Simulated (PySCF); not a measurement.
Gas-phase reaction: 2 Sb(CH3)3 + 6 C = Sb2 + 3 C4H6 (cyclic)

Energies from PySCF, thermal terms from the rigid-rotor harmonic-oscillator model, ideal gas at 1 bar. † marks an energy on the PBE0/def2-TZVP geometry and frequencies; other levels use their own. MP2 freezes the core. Open shells (unrestricted): C (multiplicity 3); the rest are closed-shell singlets. Spin-orbit splitting is ignored; it lowers the true energy and changes the entropy of C. B3LYP is the form with VWN-RPA correlation. Sb: scalar-relativistic def2 core potential, no spin-orbit coupling. MP2 isn't extrapolated to the basis-set limit.

| level | ΔH°(298 K), kJ |
|---|---|
| B3LYP/def2-TZVP† | -3581 |
| MP2/def2-SVP† | [?] |
| MP2/def2-TZVPP† | -3678 |
| PBE/def2-TZVP† | -3857 |
| PBE0/def2-SVP† | -3858 |
| PBE0/def2-TZVP | [?] |
| ωB97M-V/def2-TZVP† | [?] |

Question: Fill in the missing entries.

Answer: 
- MP2/def2-SVP†, ΔH°(298 K), kJ: -3738
- PBE0/def2-TZVP, ΔH°(298 K), kJ: -3729
- ωB97M-V/def2-TZVP†, ΔH°(298 K), kJ: -3590
